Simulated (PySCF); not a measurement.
Ionisation energy of Po(80+) by level of theory

Po(80+) [He] 2s2 → Po(81+) [He] 2s1 [2s1/2^1, M_J = 1/2], as a difference of total energies. All numbers are calculated (PySCF 2.14, the two-component X2C-1e Hamiltonian, in an uncontracted even-tempered set (16 s from 74 bohr⁻², ratio 2.4; 13 p from 97 bohr⁻², ratio 2.4; 5 d from 300 bohr⁻², ratio 2.6; 4 f from 450 bohr⁻², ratio 2.6)). Correlated levels: nothing frozen; the 22 highest virtual spinors dropped. "Screened" scales the spin-orbit matrix elements by Boettger's factors to mimic the two-electron term; Breit and QED terms are absent.

| method | ionisation energy (eV) |
| --- | --- |
| GMP2 (spin-free) | 26035.2 |
| GHF (screened spin-orbit) | 26031.1 |
| GMP2 (screened spin-orbit) | 26037.8 |

**Question.** How much does correlation contribute at GMP2 (screened spin-orbit)?

**Answer.** 26037.8 − (26031.1) = 6.7 eV, measured against GHF (screened spin-orbit).

For this ion Breit and QED terms and the two-electron picture change, all absent here, outweigh the correlation shift from GHF to GMP2.

For comparison: 25990 ± 150 eV (theoretical estimate listed by NIST; NIST Atomic Spectra Database, ionization energies).
